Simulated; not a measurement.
A made-up structure of C$_{2}$LiO, doublet:

| atom | x (Å) | y (Å) | z (Å) |
| --- | --- | --- | --- |
| Li1 | 1.7558 | -1.1828 | 0.5736 |
| O2 | -0.3693 | -0.2937 | -0.2367 |
| C3 | 0.4993 | 0.3907 | 0.3163 |
| C4 | 1.4024 | 1.1041 | 0.8918 |

It is relaxed with PBE-D4/def2-SVP and then PBE0-D4/def2-TZVP. Atoms count as bonded within 1.22 times the sum of their covalent radii (H–H: 0.88 Å). The end point is not checked to be a true minimum.

(1) Does its bonding change? (A judgement: the text doesn't fix the answer.)

## Answers

(1) Computed: Yes. Formed: none; broken: Li1–C3.

Where it ends: The first stage lowers the energy by 0.89 eV in 14 steps. It ends as C₂LiO ([Li][C][C][O]):
```xyz
4
angstrom
Li 2.8939 -0.7081 1.2088
O -0.9470 0.6127 -0.3162
C 0.0997 0.2530 0.0994
C 1.2417 -0.1394 0.5529
```

Labels in which every atom is bracketed show which atoms are joined, not bond orders.

For scale, one of the runs: PBE0-D4/def2-TZVP relaxation, 107 basis functions, launched by `dft run in.yaml --threads 2 --pin off --events-out ev --progress --plain --max-ram 4352MiB`. The run took about 76 s on 2 CPU threads of an Intel Xeon Platinum 8375C (shared host).
